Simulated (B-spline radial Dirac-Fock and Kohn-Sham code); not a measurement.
**Th⁴⁺: non-radiative channels of the 4d3/2 vacancy**

System: Th⁴⁺, [Xe] 4f14 5d10 6s2 6p6, inside a Watson sphere of charge -4 and radius 2.2 Å (a model of the Madelung potential; inside it an electron's potential energy is raised by 26.2 eV).

Level of theory: a relativistic independent-particle model: LDA orbitals of the hole state, radiative multipoles to third order, Auger rates from the Coulomb interaction with a continuum orbital, Dirac-Fock energies; an atomic code on a B-spline grid. Kinetic energies are configuration averages from the vacuum level; the two-hole energies are estimated from single-hole states.

```csv
transition,kinetic energy (eV),width (meV),share (%)
N4-N6O1,29.97,741,12.3
N4-N6O2,93.65,657,10.9
N4-N6O3,141.6,824,13.7
N4-N6O4,239.2,800,13.3
N4-N6O5,246.3,841,14.0
N4-N7O4,248.2,864,14.4
N4-N6P1,296.5,154,2.6
N4-N6P2,318.4,118,2.0
N4-N6P3,328.3,143,2.4
N4-O4O5,500.3,134,2.2
```

Coster-Kronig rates are the weakest part of this model and often come out 1.5 to 2.5 times too large. The listed channels hold 88 % of the non-radiative rate. Summed by principal shells, of 6.00 eV in all: NNO 82.9 %, NOO 8.8 %, NNP 7.4 %, NOP 0.9 %.

Values without a named source are computed, but for edge energies of neutral atoms, which are taken from tables.
